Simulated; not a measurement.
Basis sets compared for cis-[V(NH3)2(ox)2]- (C4H6N2O8V⁻). The state is a triplet with charge -1. Geometry PBE-D4/def2-SVP. The program on 2 threads of AMD EPYC 7R13 on a shared host and a share (18 GiB) of an NVIDIA H100 80GB HBM3; times are rough, and most runs start from earlier orbitals.

Cartesian coordinates in Å:
```
V 0.028 -0.100 0.100
N 1.186 1.457 -0.917
H 1.560 0.904 -1.703
H 1.960 1.648 -0.266
H 0.811 2.351 -1.256
N -1.722 0.510 -1.068
H -2.320 -0.329 -1.068
H -1.697 0.897 -2.019
H -2.132 1.193 -0.412
O 1.426 0.085 1.432
C 1.172 0.783 2.532
O 1.928 0.914 3.481
C -0.247 1.471 2.471
O -0.636 2.232 3.347
O -0.902 1.124 1.385
O 0.908 -1.151 -1.360
C 0.496 -2.386 -1.549
O 0.891 -3.164 -2.407
C -0.627 -2.782 -0.514
O -1.115 -3.901 -0.468
O -0.969 -1.758 0.256
```

The 6-31G sets use Cartesian d functions. Single mean-field runs in def2-TZVP are fitted with def2-universal-jkfit. At PBE-D4/def2-SVP the highest occupied level of the charge -1 triplet lies above zero (up to 0.09 eV). By energy differences its removal costs 4.35 eV (vertical, to the charge 0 doublet, at PBE-QIDH/def2-TZVP), and other spins of that charge weren't run.

```csv
level,functions,energy (Eh),HOMO (eV),LUMO (eV),wall time
HF/6-31G,167,-1805.5434,-7.46,4.78,8 s
PBE-D4/def2-SVP,257,-1809.8244,0.09,0.60,6 s
PBE0-D4/def2-SVP,257,-1809.8081,-2.52,1.49,7 s
```

Task: Estimate the rows for HF/def2-TZVP, PBE-D4/def2-TZVP (with forces), PBE0-D4/def2-TZVP.

Result: 
| level | functions | energy (Eh) | HOMO (eV) | LUMO (eV) | wall time |
| --- | --- | --- | --- | --- | --- |
| HF/def2-TZVP | 515 | -1806.3637 | -7.60 | 4.53 | 7 s |
| PBE-D4/def2-TZVP (with forces) | 515 | -1810.9642 | -0.30 | 0.21 | 17 s |
| PBE0-D4/def2-TZVP | 515 | -1810.9398 | -2.77 | 1.29 | 12 s |
